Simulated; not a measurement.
Ce28+, 30 electrons, occupied as [Ar] 3d10 4s2.

Calculated with a radial shooting solver on a logarithmic mesh with Libxc functionals: Dirac Kohn-Sham, PBE, spin-unpolarised, spherical densities, finite nucleus; Fermi nuclear charge, rms radius 4.8771 fm.

Energy parts (hartree):
total: -8468.9975
kinetic: 9109.5537
electron-nucleus: -19518.9295
Hartree: 2117.2345
exchange-correlation: -176.8563

Orbitals (lengths in bohr, moments of r in powers of bohr; <r^-3> diverges for s and p1/2):
orbital	occ.	eigenvalue (hartree)	<r^-3>	small-component weight
1s1/2	2	-1514.173	-	4.61e-02
2s1/2	2	-271.4309	-	1.00e-02
2p1/2	2	-258.4295	-	1.01e-02
2p3/2	4	-241.9428	7119	9.48e-03
3s1/2	2	-83.67266	-	3.17e-03
3p1/2	2	-78.19617	-	3.12e-03
3p3/2	4	-74.83485	1493	2.96e-03
3d3/2	4	-65.39319	247.5	2.84e-03
3d5/2	6	-64.65651	225.2	2.79e-03
4s1/2	2	-38.49675	-	1.29e-03

The highest occupied level is 4s1/2 at -1047.5 eV. Summed over all electrons, <r^2> = 2.197 bohr^2, which gives a Langevin (diamagnetic) susceptibility term of -1.74 x 10^-6 cm^3/mol. The density falls to 0.001 e/bohr^3 at r = 1.25 bohr. The electron density at the nucleus is 3.837e+05 e/bohr^3.

Run time: the calculation behind this needed 0.11 s on one thread (processor not recorded).
